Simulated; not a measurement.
Which is lower?

Two relaxed structures of C$_{2}$H$_{5}$BSi, singlet (PBE0-D4/def2-TZVP; forces vanish, vibrations not checked).

A:

B1  (-0.282, 1.500, -0.714)
C2  (0.719, 0.511, -1.199)
Si3  (-0.074, -0.134, 0.195)
C4  (0.052, -1.722, 1.166)
H5  (-0.766, 2.568, -0.895)
H6  (1.435, 0.461, -2.011)
H7  (1.076, -1.837, 1.531)
H8  (-0.169, -2.563, 0.504)
H9  (-0.636, -1.738, 2.011)
(Å)

B:

B1  (0.067, -0.453, 0.233)
C2  (-0.118, 0.746, -0.375)
Si3  (-0.352, 2.224, -1.115)
C4  (0.286, -1.808, 0.905)
H5  (0.283, 2.645, -2.389)
H6  (-1.224, 3.305, -0.593)
H7  (1.345, -1.950, 1.139)
H8  (-0.006, -2.620, 0.232)
H9  (-0.284, -1.911, 1.831)
(Å)

Computed with an electronic-structure code (basis: def2-TZVPP); correlated methods freeze the cores. B3LYP uses VWN-RPA correlation.

Question: Which structure is lower at CCSD(T), and by how much? (To be estimated.)

Answer: By the calculation: A, by 8.09 kcal/mol (electronic energy, against the other). By their contacts, A is C₂H₅BSi ([CH3][Si]1[BH][CH]1) and B is C₂H₅BSi ([CH3][B][C][SiH2]).

All methods give the same order:

```
   method  E(B) − E(A) (kcal/mol)
   PBE-D4                    9.49
r2SCAN-D4                    8.53
  PBE0-D4                   10.82
 B3LYP-D4                    4.03
  wB97M-V                    8.70
       HF                    2.14
      MP2                    8.23
     CCSD                    7.86
  CCSD(T)                    8.09
```

T1 diagnostic: at most 0.015.

Labels in which every atom is bracketed show which atoms are joined, not bond orders.

For scale, one of the runs: CCSD(T)/def2-TZVPP, 205 basis functions, launched by `dft run in.yaml --threads 2 --pin off --events-out ev --progress --plain --max-ram 4352MiB`. The run took 55 s on 2 CPU threads of an Arm Neoverse V2 (shared host), with 2.6 GiB of host memory at its peak.
